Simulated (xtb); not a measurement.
xtb input:

```bash
xtb mol.xyz --gfn 2 --sp --chrg 1 --uhf 0
```
mol.xyz:
```
4

Se     0.00065560     0.02646256    -0.06067825
H     -1.07638699    -0.86807534     0.42835260
H      1.06782330    -0.86656701     0.45217774
H     -0.01372686     0.83491536     1.18253017
```

Task: Predict the final energy.

Result: -4.19470 Eh (GFN2-xTB).
